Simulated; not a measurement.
Born–Oppenheimer molecular dynamics of CH₁₀AlNSi₂ (15 atoms, charge 0, multiplicity 1). It starts from a relaxed structure.

Method: RKS PBE-D4/6-31G.

- ensemble: NVT, Langevin thermostat
- time step: 0.5 fs
- steps asked: 100
- set temperature: 500 K
- friction: 0.05 /fs
- seed: 463067

Frames 2.5 fs apart, positions in Å, forces in eV/Å.

Velocities at 10 fs (Å/ps):

```
N 5.01 -4.84 9.29
Al 8.28 -2.75 3.34
Si 0.07 -3.94 -1.50
C 0.82 0.51 4.12
Si 0.51 1.51 -0.08
H 12.48 -36.48 1.94
H 33.23 29.13 17.35
H -17.51 -36.30 15.64
H -14.02 13.27 -9.89
H -14.71 20.67 -9.15
H 16.63 23.22 4.07
H -19.88 -0.22 16.64
H 2.45 -8.60 -3.92
H -0.90 13.96 -17.73
H -5.61 -2.37 14.81
```

```xyz
15
Properties=species:S:1:pos:R:3:forces:R:3 time_fs=10 energy_less_start_eV=0.537 T=382
N -2.542 0.102 0.607 1.66 0.58 -0.24
Al -1.875 -0.958 -0.751 -1.38 -0.54 0.85
Si 0.485 -1.028 -1.137 0.33 0.16 -0.49
C 1.560 -0.477 0.362 2.08 1.71 -1.45
Si 1.372 1.448 0.743 0.13 -0.88 1.31
H -3.511 0.167 0.799 -1.67 -0.28 0.18
H -2.080 0.842 1.178 0.14 -0.73 -0.71
H -3.008 -2.167 -1.240 0.61 0.84 0.12
H 0.815 -0.290 -2.434 0.07 0.50 0.25
H 0.927 -2.344 -1.687 0.06 -0.74 0.21
H 1.382 -1.013 1.269 -0.35 -0.69 0.90
H 2.670 -0.582 0.091 -1.11 -0.26 0.24
H 2.320 1.960 1.905 -0.55 -0.35 -0.72
H -0.056 1.541 1.192 -0.27 0.31 0.29
H 1.475 2.350 -0.409 0.25 0.37 -0.74
15
Properties=species:S:1:pos:R:3:forces:R:3 time_fs=12.5 energy_less_start_eV=0.681 T=354
N -2.530 0.095 0.632 0.88 1.20 0.25
Al -1.863 -0.971 -0.753 -1.87 -0.60 1.07
Si 0.486 -1.031 -1.141 0.36 0.58 -0.25
C 1.566 -0.468 0.368 0.43 1.65 -1.19
Si 1.373 1.448 0.742 0.10 -0.71 1.00
H -3.543 0.080 0.850 0.60 0.08 0.04
H -1.999 0.894 1.163 -1.23 -1.88 -1.28
H -3.046 -2.232 -1.205 0.87 1.08 0.18
H 0.794 -0.255 -2.424 0.09 0.48 0.29
H 0.908 -2.314 -1.732 0.21 -1.04 0.12
H 1.401 -0.968 1.295 -0.59 -0.82 0.98
H 2.618 -0.603 0.128 0.60 -0.30 -0.28
H 2.324 1.945 1.886 -0.48 -0.28 -0.55
H -0.061 1.577 1.157 -0.28 0.23 0.37
H 1.469 2.365 -0.402 0.31 0.35 -0.74
15
Properties=species:S:1:pos:R:3:forces:R:3 time_fs=15 energy_less_start_eV=0.566 T=410
N -2.515 0.106 0.660 -1.61 -1.35 -1.12
Al -1.861 -0.992 -0.753 -2.02 -0.30 1.58
Si 0.488 -1.026 -1.145 0.53 -0.08 -0.08
C 1.581 -0.446 0.375 -0.44 0.23 0.47
Si 1.370 1.442 0.744 0.06 0.00 0.13
H -3.561 0.033 0.939 2.28 0.37 -0.39
H -1.981 0.857 1.094 -0.20 0.13 0.18
H -3.022 -2.263 -1.135 0.78 1.00 0.08
H 0.766 -0.197 -2.371 0.20 0.55 -0.04
H 0.905 -2.344 -1.775 0.06 -0.29 0.38
H 1.373 -0.952 1.361 -0.17 0.03 -0.83
H 2.621 -0.640 0.147 0.77 -0.20 -0.23
H 2.323 1.953 1.847 -0.33 -0.20 -0.26
H -0.072 1.614 1.138 -0.15 0.14 0.34
H 1.491 2.359 -0.444 0.23 -0.04 -0.21
15
Properties=species:S:1:pos:R:3:forces:R:3 time_fs=17.5 energy_less_start_eV=0.453 T=477
N -2.507 0.115 0.680 -0.01 -2.88 -2.91
Al -1.862 -1.010 -0.744 -1.71 0.28 1.96
Si 0.487 -1.021 -1.150 0.80 -0.30 -0.04
C 1.603 -0.423 0.383 0.08 -0.76 0.18
Si 1.371 1.433 0.738 -0.20 0.53 -0.37
H -3.460 0.013 0.987 -0.50 0.15 0.34
H -1.975 0.819 1.093 1.04 1.69 1.05
H -2.973 -2.238 -1.085 0.43 0.62 -0.06
H 0.740 -0.083 -2.308 0.22 0.23 -0.09
H 0.876 -2.397 -1.779 0.01 0.42 0.47
H 1.364 -0.930 1.364 -0.10 0.03 -0.84
H 2.665 -0.674 0.171 -0.19 0.15 -0.07
H 2.295 1.946 1.822 -0.06 -0.04 0.11
H -0.086 1.632 1.119 0.10 0.07 0.20
H 1.552 2.342 -0.474 0.10 -0.19 0.05
15
Properties=species:S:1:pos:R:3:forces:R:3 time_fs=20 energy_less_start_eV=0.493 T=400
N -2.494 0.109 0.687 3.24 0.44 -1.30
Al -1.861 -1.026 -0.727 -1.01 1.01 2.09
Si 0.488 -1.020 -1.152 0.92 -0.14 0.10
C 1.621 -0.406 0.392 0.82 -0.95 -1.37
Si 1.373 1.423 0.733 -0.28 0.98 -0.64
H -3.399 0.001 1.057 -1.68 -0.05 0.73
H -1.924 0.895 1.149 -1.11 -1.49 -0.91
H -2.914 -2.186 -1.062 -0.18 -0.06 -0.23
H 0.756 0.001 -2.250 0.17 -0.10 -0.11
H 0.859 -2.441 -1.729 0.04 0.72 0.36
H 1.349 -0.886 1.321 -0.33 -0.76 0.54
H 2.699 -0.713 0.169 -0.99 0.52 0.17
H 2.250 1.943 1.826 0.17 0.07 0.33
H -0.091 1.645 1.132 0.29 0.02 0.00
H 1.637 2.306 -0.499 -0.08 -0.23 0.25
15
Properties=species:S:1:pos:R:3:forces:R:3 time_fs=22.5 energy_less_start_eV=0.544 T=419
N -2.472 0.097 0.693 0.09 0.43 0.47
Al -1.858 -1.036 -0.709 -0.20 1.71 2.12
Si 0.495 -1.019 -1.160 0.98 0.40 0.33
C 1.645 -0.397 0.396 -0.98 -1.52 -0.57
Si 1.371 1.408 0.728 -0.15 1.37 -0.41
H -3.426 -0.014 1.146 1.25 0.14 -0.74
H -1.931 0.899 1.173 -0.93 -1.56 -1.07
H -2.852 -2.151 -1.036 -0.87 -0.83 -0.44
H 0.808 0.068 -2.199 0.07 -0.39 -0.16
H 0.848 -2.450 -1.661 0.15 0.57 0.09
H 1.278 -0.903 1.310 0.19 -0.33 -0.08
H 2.680 -0.712 0.192 0.05 0.19 0.06
H 2.211 1.933 1.846 0.28 0.08 0.34
H -0.077 1.678 1.172 0.29 -0.08 -0.22
H 1.715 2.267 -0.504 -0.22 -0.16 0.28
15
Properties=species:S:1:pos:R:3:forces:R:3 time_fs=25 energy_less_start_eV=0.635 T=417
N -2.453 0.086 0.704 -2.46 -2.89 -1.32
Al -1.853 -1.038 -0.679 -0.50 1.06 1.72
Si 0.498 -1.019 -1.170 1.07 0.88 0.59
C 1.665 -0.407 0.402 -3.75 -1.19 0.20
Si 1.371 1.399 0.721 -0.27 1.28 0.45
H -3.395 -0.024 1.176 1.14 -0.01 -0.86
H -1.957 0.787 1.146 1.69 2.10 1.08
H -2.856 -2.202 -1.010 -0.45 -0.36 -0.30
H 0.841 0.104 -2.166 -0.01 -0.52 -0.26
H 0.865 -2.438 -1.594 0.22 0.21 -0.19
H 1.195 -0.939 1.282 0.80 0.07 -0.48
H 2.654 -0.695 0.221 1.96 -0.53 -0.20
H 2.173 1.904 1.899 0.23 0.03 0.04
H -0.081 1.719 1.220 0.56 -0.23 -0.54
H 1.773 2.213 -0.498 -0.22 0.10 0.08
15
Properties=species:S:1:pos:R:3:forces:R:3 time_fs=27.5 energy_less_start_eV=0.592 T=526
N -2.440 0.068 0.711 0.31 -1.18 -1.27
Al -1.844 -1.035 -0.650 -1.14 -0.13 1.06
Si 0.500 -1.017 -1.174 1.22 0.88 0.82
C 1.675 -0.421 0.407 -2.12 -1.47 -0.36
Si 1.376 1.390 0.712 0.07 1.03 1.62
H -3.327 -0.008 1.165 -1.07 -0.31 0.18
H -1.911 0.773 1.167 1.00 1.00 0.34
H -2.900 -2.290 -1.000 0.33 0.55 -0.03
H 0.889 0.111 -2.127 -0.05 -0.43 -0.46
H 0.895 -2.429 -1.552 0.19 0.04 -0.32
H 1.183 -0.961 1.264 0.93 0.02 -0.27
H 2.719 -0.700 0.210 -0.03 -0.06 0.20
H 2.157 1.857 1.965 0.10 -0.07 -0.44
H -0.035 1.760 1.275 0.35 -0.29 -0.71
H 1.823 2.187 -0.461 -0.10 0.42 -0.34
15
Properties=species:S:1:pos:R:3:forces:R:3 time_fs=30 energy_less_start_eV=0.888 T=420
N -2.429 0.049 0.715 2.34 1.98 0.71
Al -1.835 -1.030 -0.622 -1.39 -1.09 0.40
Si 0.502 -1.012 -1.174 1.30 0.44 0.93
C 1.670 -0.437 0.405 -0.08 -1.00 -1.45
Si 1.378 1.382 0.703 0.35 0.77 2.52
H -3.308 0.029 1.188 -1.07 -0.27 0.25
H -1.827 0.843 1.180 -1.17 -1.83 -1.29
H -2.917 -2.383 -1.005 0.75 1.11 0.16
H 0.920 0.098 -2.096 -0.02 -0.11 -0.73
H 0.947 -2.414 -1.554 0.05 0.10 -0.31
H 1.222 -1.012 1.227 0.73 -0.22 0.40
H 2.790 -0.629 0.161 -1.73 -0.02 0.57
H 2.124 1.810 2.032 0.08 -0.15 -0.81
H 0.023 1.776 1.316 -0.13 -0.21 -0.74
H 1.859 2.221 -0.402 0.01 0.51 -0.60
15
Properties=species:S:1:pos:R:3:forces:R:3 time_fs=32.5 energy_less_start_eV=0.792 T=490
N -2.410 0.039 0.715 0.00 1.31 1.19
Al -1.828 -1.032 -0.595 -1.35 -1.70 -0.19
Si 0.508 -1.008 -1.167 1.37 0.11 0.52
C 1.652 -0.450 0.389 0.08 0.12 -1.90
Si 1.379 1.375 0.703 0.45 0.77 2.35
H -3.320 0.054 1.211 0.45 -0.27 -0.56
H -1.810 0.799 1.118 -0.45 -0.71 -0.49
H -2.917 -2.408 -1.019 0.83 1.23 0.24
H 0.904 0.092 -2.112 -0.05 -0.06 -0.66
H 1.012 -2.396 -1.588 -0.14 0.29 -0.20
H 1.257 -1.061 1.178 0.42 -0.48 1.11
H 2.766 -0.513 0.164 -1.12 -0.64 0.30
H 2.100 1.748 2.056 0.19 -0.11 -0.77
H 0.054 1.747 1.324 -0.57 0.00 -0.62
H 1.883 2.293 -0.361 -0.11 0.14 -0.31
15
Properties=species:S:1:pos:R:3:forces:R:3 time_fs=35 energy_less_start_eV=0.756 T=494
N -2.397 0.039 0.716 -1.57 -1.10 -0.27
Al -1.827 -1.041 -0.571 -0.87 -1.61 -0.48
Si 0.514 -1.003 -1.154 1.36 0.28 -0.29
C 1.635 -0.459 0.362 -3.49 -0.62 0.38
Si 1.381 1.372 0.706 0.22 0.63 1.71
H -3.296 0.062 1.196 -0.13 -0.25 -0.21
H -1.822 0.744 1.058 1.60 1.94 0.93
H -2.857 -2.338 -1.038 0.51 0.84 0.19
H 0.880 0.091 -2.182 -0.19 -0.39 -0.11
H 1.059 -2.363 -1.629 -0.24 0.25 -0.12
H 1.313 -1.155 1.192 0.64 0.89 -0.28
H 2.656 -0.420 0.216 2.84 -1.01 -0.71
H 2.104 1.655 2.026 0.39 0.11 -0.25
H 0.054 1.704 1.287 -0.85 0.24 -0.41
H 1.898 2.350 -0.331 -0.20 -0.21 -0.07
15
Properties=species:S:1:pos:R:3:forces:R:3 time_fs=37.5 energy_less_start_eV=0.627 T=531
N -2.401 0.043 0.711 0.96 0.63 -0.03
Al -1.818 -1.058 -0.550 -0.14 -0.84 -0.38
Si 0.517 -1.001 -1.146 1.15 0.72 -1.07
C 1.603 -0.460 0.337 -0.91 -0.72 0.89
Si 1.385 1.377 0.709 -0.07 0.24 0.74
H -3.294 0.074 1.153 -0.95 -0.02 0.39
H -1.776 0.785 1.037 -0.17 0.00 0.14
H -2.755 -2.256 -1.074 -0.21 0.01 -0.04
H 0.867 0.078 -2.268 -0.33 -0.62 0.49
H 1.094 -2.297 -1.677 -0.17 -0.20 -0.15
H 1.409 -1.198 1.192 0.06 1.25 -0.59
H 2.671 -0.396 0.247 1.22 -0.89 -0.83
H 2.141 1.543 1.963 0.71 0.40 0.61
H 0.046 1.696 1.241 -0.91 0.39 -0.20
H 1.913 2.376 -0.319 -0.24 -0.35 0.02
```

Of the whole run (50 fs, mean temperature of the second half 529 K): A run of 0.05 ps of so small a system gives no equilibrium averages. Limits of this set-up: no polarisation functions.

The run took 8 min on 1 thread of Arm Neoverse V1, on a shared host, peak memory 0.14 GiB.
